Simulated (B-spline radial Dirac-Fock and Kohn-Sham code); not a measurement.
# X-ray scattering factor of Ra⁵⁸⁺

System: radium as Ra⁵⁸⁺, 1s2 2s2 2p6 3s2 3p6 3d10 4s2.

Model: Dirac-Fock orbitals of the configuration average with a finite nucleus. Program: a radial B-spline solver. f₀ is the Fourier transform of the spherical electron density, S the Waller-Hartree incoherent function, and s = sin θ/λ. The electron scattering factor follows from the Mott-Bethe formula f_e = 0.023934 Å⁻¹·(Z − f₀)/s².

```
s (Å⁻¹)      f₀       S  f_e (Å)
      0  30.000   0.000        –
   0.09  29.958   0.048  171.502
   0.11  29.938   0.071  114.848
   0.13  29.913   0.100   82.263
   0.16  29.869   0.150   54.348
   0.19  29.815   0.211   38.576
   0.22  29.752   0.282   28.804
   0.26  29.655   0.390   20.657
   0.31  29.512   0.549   14.567
   0.37  29.309   0.769   10.261
   0.45  28.989   1.109    6.975
   0.53  28.614   1.494    5.060
   0.63  28.075   2.024    3.614
   0.75  27.338   2.711    2.581
   0.89  26.374   3.550    1.862
   1.06  25.088   4.585    1.340
   1.27  23.393   5.849    0.959
   1.51  21.401   7.257    0.699
   1.79  19.120   8.855    0.515
   2.14  16.465  10.769    0.374
   2.54  13.803  12.777    0.275
   3.03  11.129  14.916    0.200
    3.6   8.797  17.032    0.146
```

f₀ starts at the number of electrons, 30, and has fallen to half at s ≈ 2.36 Å⁻¹. The sum of ⟨r²⟩ over the electrons is 0.6991 bohr². For an ion f_e diverges as s goes to zero, because of the net charge.

Values without a named source are computed, but for edge energies of neutral atoms, which are taken from tables.
